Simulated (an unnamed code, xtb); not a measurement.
**Isomers of C3H5Cl3Si in order of energy**

9 gas-phase structures of C3H5Cl3Si, from a drawn sample of its isomers (lower ones may exist). Each was relaxed with GFN2-xTB; where two conformers were screened, the lower at r2SCAN-D4/def2-SVP is listed:

A. `C=C(Cl)C[SiH](Cl)Cl`, a singlet
B. `Cl[Si](Cl)(Cl)C1CC1`, a singlet
C. `C/C(=C/Cl)[SiH](Cl)Cl`, a singlet
D. `C/C(Cl)=C/[SiH](Cl)Cl`, a singlet
E. `C/C=C/[Si](Cl)(Cl)Cl`, a singlet
F. `C/C(Cl)=C\[SiH](Cl)Cl`, a singlet
G. `C=CC[Si](Cl)(Cl)Cl`, a singlet
H. `C=C(C)[Si](Cl)(Cl)Cl`, a singlet
I. `C/C=C\[Si](Cl)(Cl)Cl`, a singlet

**Question.** Estimate their order in r2SCAN-D4/def2-SVP energy at these geometries, lowest first.

**Answer.** Calculated order at r2SCAN-D4/def2-SVP: I (0.0), H (0.8), E (0.9), G (6.9), B (10.5), D (140.9), F (142.4), A (152.0), C (154.5) kJ/mol. Less than 1 kcal/mol parts I and H; H and E; G and B; D and F; A and C, so the order within those pairs means little. CCSD(T)/def2-SVP + ΔMP2/def2-TZVPP after further relaxation puts E lowest instead.

Energies above the lowest of each column, in kJ/mol; the last columns are at PBE0-D4/def2-SVP geometries and were run for some of them only (a dash: not run or not comparable):

```json
{"structure": "I", "GFN2-xTB": "10.6", "HF/STO-3G": "15.3", "r2SCAN-D4/def2-SVP": "0.0", "PBE0-D4/def2-SVP": "6.8", "CCSD(T)/def2-SVP + ΔMP2/def2-TZVPP": "6.9"}
{"structure": "H", "GFN2-xTB": "15.9", "HF/STO-3G": "19.5", "r2SCAN-D4/def2-SVP": "0.8", "PBE0-D4/def2-SVP": "5.2", "CCSD(T)/def2-SVP + ΔMP2/def2-TZVPP": "4.0"}
{"structure": "E", "GFN2-xTB": "11.0", "HF/STO-3G": "11.7", "r2SCAN-D4/def2-SVP": "0.9", "PBE0-D4/def2-SVP": "0.0", "CCSD(T)/def2-SVP + ΔMP2/def2-TZVPP": "0.0"}
{"structure": "G", "GFN2-xTB": "24.9", "HF/STO-3G": "26.8", "r2SCAN-D4/def2-SVP": "6.9", "PBE0-D4/def2-SVP": "10.0", "CCSD(T)/def2-SVP + ΔMP2/def2-TZVPP": "6.2"}
{"structure": "B", "GFN2-xTB": "0.0", "HF/STO-3G": "0.0", "r2SCAN-D4/def2-SVP": "10.5", "PBE0-D4/def2-SVP": "–", "CCSD(T)/def2-SVP + ΔMP2/def2-TZVPP": "–"}
{"structure": "D", "GFN2-xTB": "70.6", "HF/STO-3G": "141.2", "r2SCAN-D4/def2-SVP": "140.9", "PBE0-D4/def2-SVP": "–", "CCSD(T)/def2-SVP + ΔMP2/def2-TZVPP": "–"}
{"structure": "F", "GFN2-xTB": "70.0", "HF/STO-3G": "146.8", "r2SCAN-D4/def2-SVP": "142.4", "PBE0-D4/def2-SVP": "–", "CCSD(T)/def2-SVP + ΔMP2/def2-TZVPP": "–"}
{"structure": "A", "GFN2-xTB": "81.6", "HF/STO-3G": "157.6", "r2SCAN-D4/def2-SVP": "152.0", "PBE0-D4/def2-SVP": "–", "CCSD(T)/def2-SVP + ΔMP2/def2-TZVPP": "–"}
{"structure": "C", "GFN2-xTB": "82.3", "HF/STO-3G": "154.2", "r2SCAN-D4/def2-SVP": "154.5", "PBE0-D4/def2-SVP": "–", "CCSD(T)/def2-SVP + ΔMP2/def2-TZVPP": "–"}
```

CCSD(T)/def2-SVP + ΔMP2/def2-TZVPP puts E lowest of those it was run on, with H within 1 kcal/mol; GFN2-xTB picks B, HF/STO-3G picks B. CCSD(T)/def2-SVP + ΔMP2/def2-TZVPP orders those it was run on as E (0.0), H (4.0), G (6.2), I (6.9) kJ/mol. Less than 1 kcal/mol parts E and H; H and G; G and I, so the order within those pairs means little. Flexible structures stand in one conformer each, not always the lowest. Frequencies (GFN2-xTB) were run for E, G, H, I alone. ΔMP2 is the change of the MP2 energy from the smaller to the larger basis.

Over these structures GFN2-xTB departs from r2SCAN-D4/def2-SVP by 39.5 kJ/mol on average once a common shift is removed. The r2SCAN-D4/def2-SVP energy: about 4.5 s on a shared host (unnamed code, xtb 6.7.1).

Hardware used for the timed runs behind this: 2 threads of Arm Neoverse V1. The machines were shared with other jobs. The unnamed code was a development build.
